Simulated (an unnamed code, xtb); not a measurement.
C2H4BrCl: which of two isomers lies lower

Structure a is `C[C@@H](Cl)Br`, a singlet and structure b is `ClCCBr`, a singlet. Both are isolated molecules in the gas phase, relaxed with B3LYP-D3(BJ)/def2-SVP, each in the lowest conformer that the search found.

Quicker runs give these differences E(b) − E(a): GFN2-xTB −0.91 kJ/mol; HF/STO-3G −8.14 kJ/mol (at GFN2-xTB geometries); r2SCAN-D4/def2-SVP −2.56 kJ/mol (at GFN2-xTB geometries).

Estimate E(b) − E(a) at the level CCSD(T)/def2-SVP + ΔMP2/def2-TZVPP.

Calculated at CCSD(T)/def2-SVP + ΔMP2/def2-TZVPP: E(b) − E(a) = −6.59 kJ/mol, so structure b lies lower.

How the difference moves with the method:

| level | geometry | E(b) − E(a) (kJ/mol) | departure from the last row (kJ/mol) | job, with rough time for the two |
| --- | --- | --- | --- | --- |
| GFN2-xTB | GFN2-xTB | −0.91 | +5.68 | optimisation |
| HF/STO-3G | GFN2-xTB | −8.14 | −1.55 | single point, 0.64 s |
| r2SCAN-D4/def2-SVP | GFN2-xTB | −2.56 | +4.03 | single point, 7.2 s |
| B3LYP-D3(BJ)/def2-SVP | B3LYP-D3(BJ)/def2-SVP | −4.48 | +2.11 | optimisation, 45 s |
| HF/def2-SVP | B3LYP-D3(BJ)/def2-SVP | −15.91 | −9.32 | part of the CCSD(T) run |
| MP2/def2-SVP | B3LYP-D3(BJ)/def2-SVP | −1.90 | +4.69 | part of the CCSD(T) run |
| CCSD(T)/def2-SVP | B3LYP-D3(BJ)/def2-SVP | −4.40 | +2.19 | single point |
| CCSD(T)/def2-SVP + ΔMP2/def2-TZVPP | B3LYP-D3(BJ)/def2-SVP | −6.59 |  | single point, 56 s |

As drawn, both hold the same kinds of bond in the same numbers. Structure a has 1 methyl group, b 0.

GFN2-xTB, MP2/def2-SVP find them nearly level. The largest departure from CCSD(T)/def2-SVP + ΔMP2/def2-TZVPP is that of HF/def2-SVP, 9.32 kJ/mol. The last row adds to CCSD(T) the change of the MP2 difference between the two basis sets, here −2.19 kJ/mol.

With harmonic frequencies from B3LYP-D3(BJ)/def2-SVP (ideal gas, rigid rotor, one conformer each, 298.15 K, 1 atm): on the last row, ΔE + ΔZPE = −4.75, ΔH = −4.61, ΔG = −5.59 kJ/mol.

The correlated steps freeze 16 core orbitals; the filled d shell of Br is correlated, in a basis made for valence electrons. Mirror images aren't counted in ΔG. Codes used: unnamed code, xtb 6.7.1; the last row on 1 thread of Arm Neoverse V1 on a shared host.

Wall time of the runs with 8 atoms in the input: unnamed code (12 runs), 0.32 s to 2.7 min each. They ran on one thread of Arm Neoverse V1. The machines were shared, and the unnamed code was a development build.
